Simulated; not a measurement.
Species: Mt0.5+. Configuration: [Rn] 5f14 6d4.5 7s2 7p2 (fractional occupations, a model configuration).

Calculated with a radial shooting solver on a logarithmic mesh with Libxc functionals: Dirac Kohn-Sham, LDA (Slater exchange, Perdew-Wang correlation), spin-unpolarised, spherical densities, point nucleus; open shells are shared between the two j in proportion to 2j + 1.

Energy parts (eV):
total: -1198536.20
kinetic: 1691912.33
electron-nucleus: -3302575.54
Hartree: 429674.29
exchange-correlation: -17547.28

Orbitals (lengths in bohr, moments of r in powers of bohr; r(max) is where P^2 peaks):
orbital      occ.  eigenvalue (eV)   <1/r>       <r^4>    r(max)      <r^2>
1s1/2           2        -178818.0   178.0   7.287e-08  0.005610  0.0001533
2s1/2           2        -35863.67   47.10   8.931e-06   0.03631   0.002193
2p1/2           2        -34716.39   46.74   4.795e-06   0.02421   0.001440
2p3/2           4        -25389.28   27.82  0.00001330   0.03573   0.002592
3s1/2           2        -9531.454   16.52   0.0003217    0.1043    0.01446
3p1/2           2        -9021.359   16.34   0.0002641   0.09540    0.01275
3p3/2           4        -6779.262   11.29   0.0005510    0.1178    0.01875
3d3/2           4        -6049.503   11.20   0.0003334   0.08923    0.01376
3d5/2           6        -5655.020   10.41   0.0004029   0.09478    0.01528
4s1/2           2        -2681.809   7.018    0.006101    0.2311    0.06528
4p1/2           2        -2443.703   6.875    0.005970    0.2261    0.06383
4p3/2           4        -1811.890   5.153     0.01129    0.2675    0.08838
4d3/2           4        -1460.380   4.987     0.01081    0.2535    0.08431
4d5/2           6        -1355.957   4.707     0.01263    0.2643    0.09136
4f5/2           6        -893.3629   4.491     0.01061    0.2167    0.07911
4f7/2           8        -862.9968   4.386     0.01141    0.2213    0.08223
5s1/2           2        -681.6991   3.226     0.09067    0.4623     0.2553
5p1/2           2        -578.8718   3.101      0.1011    0.4686     0.2676
5p3/2           4        -401.3896   2.431      0.1924    0.5477     0.3690
5d3/2           4        -257.2307   2.223      0.2641    0.5690     0.4234
5d5/2           6        -231.8934   2.106      0.3133    0.5920     0.4607
6s1/2           2        -125.0809   1.401       1.723    0.9308      1.106
6p1/2           2         -90.1746   1.280       2.410    0.9860      1.293
5f5/2           6         -64.6483   1.702      0.8187    0.6496     0.6883
5f7/2           8         -59.7153   1.657      0.9114    0.6631     0.7240
6p3/2           4         -55.8172  0.9976       5.428     1.185      1.927
6d3/2         1.8         -17.8711  0.7426       19.94     1.447      3.467
7s1/2           2         -16.3778  0.5273       66.31     2.151      6.672
6d5/2         2.7         -15.1866  0.6919       26.45     1.531      3.966
7p1/2    0.666667          -9.1537  0.4293       155.1     2.521      9.952
7p3/2     1.33333          -5.7329  0.3282       420.3     3.220      16.36

The highest occupied level is 7p3/2 at -5.733 eV. The density falls to 0.001 e/bohr^3 at r = 4.91 bohr.

Cost: the calculation behind this took 0.31 s of wall time on one thread (processor not recorded).
